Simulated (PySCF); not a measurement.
**AcH3(H2O) at several levels of theory**

Computed with PySCF 2.14.0 (density fitting, no spin-orbit coupling) at the geometry relaxed with PBE0:

```xyz
7
AcH3(H2O) (singlet)
Ac    0.1675   -0.1678    0.1678
H     1.3683    1.2400    1.3904
H    -1.2125   -1.3930    1.3930
H     1.3683   -1.3904   -1.2400
O    -1.3835    1.3733   -1.3733
H    -1.7033    2.2632   -1.1731
H    -1.7033    1.1731   -2.2632
```

```tsv
level	basis	state	HOMO (eV)	gap (eV)	charge on Ac1 (e)	population of f-type functions on Ac1 (core shells left out)	dipole about the centre of mass (D)	largest force component (eV/Å)
PBE0	Ac Stuttgart RSC 1997 with ECP60, H def2-SVP, O def2-SVP	singlet	-5.86	4.42	0.45	0.19	8.26	0.01
PBE	the same	singlet	-4.74	2.59	0.27	0.19	8.01	0.49
PBE0	Ac Stuttgart RSC 1997 with ECP60, H def2-TZVP, O def2-TZVP	singlet	-5.90	4.30	0.64	0.17	8.14	0.25
```

Charges are Mulliken's, which hang on the basis. The relaxation used the grid (50, 194), these runs (75, 302) or, all-electron (x2c bases, spin-free X2C Hamiltonian), (99, 590).

Task: What does r2SCAN with Ac Stuttgart RSC 1997 with ECP60, H def2-SVP, O def2-SVP give here?

Result: state singlet, HOMO (eV) -4.96, gap (eV) 3.53, charge on Ac1 (e) 0.44, population of f-type functions on Ac1 (core shells left out) 0.19, dipole about the centre of mass (D) 8.21, largest force component (eV/Å) 0.12. Time: 18 s on 2 threads of Intel(R) Xeon(R) Platinum 8488C (Sapphire Rapids), on a shared host, from an already converged density.

In the first row's basis the gap widens with exact exchange: 2.6 to 3.5 eV for PBE, r2SCAN (none); 4.4 eV for PBE0 (a fixed share).
